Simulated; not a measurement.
Correlation energies from several functionals, in hartree. Species: Cl2+ [Ne] 3s2 3p3; Tc [Kr] 4d5 5s2; K4+ [Ne] 3s2 3p3; Lu2+ [Xe] 4f14 6s1. All-electron calculation, non-relativistic Kohn-Sham, exchange-only LDA, spin-polarised, spherical densities, point nucleus. Program: a radial shooting solver on a logarithmic mesh with Libxc functionals. Every spin shell is full or empty, so the densities are truly spherical. Functionals are evaluated on that one density, not self-consistently.

[
 {"functional": "PW92", "Cl2+": "-1.1941", "Tc": "-3.9328", "K4+": "-1.2608", "Lu2+": "-7.1370"},
 {"functional": "PZ", "Cl2+": "-1.1880", "Tc": "-3.9251", "K4+": "-1.2539", "Lu2+": "-7.1406"},
 {"functional": "LYP", "Cl2+": "-0.60564", "Tc": "-2.0756", "K4+": "-0.63277", "Lu2+": "-3.7333"},
 {"functional": "PW91", "Cl2+": "-0.61094", "Tc": "-2.3206", "K4+": "-0.63703", "Lu2+": "-4.4489"},
 {"functional": "AM05", "Cl2+": "-1.0824", "Tc": "-3.6498", "K4+": "-1.1441", "Lu2+": "-6.7078"},
 {"functional": "revTPSS", "Cl2+": "-0.57237", "Tc": "-2.1736", "K4+": "-0.59139", "Lu2+": "-4.1712"},
 {"functional": "r2SCAN", "Cl2+": "-0.55789", "Tc": "-2.1753", "K4+": "-0.57969", "Lu2+": "-4.2180"},
 {"functional": "Tao-Mo", "Cl2+": "-0.50635", "Tc": "-2.0588", "K4+": "-0.52637", "Lu2+": "-4.0401"}
]

Timing: 4 timed runs behind this took 0.17 to 0.41 s of wall time each, on one thread (processor not recorded).
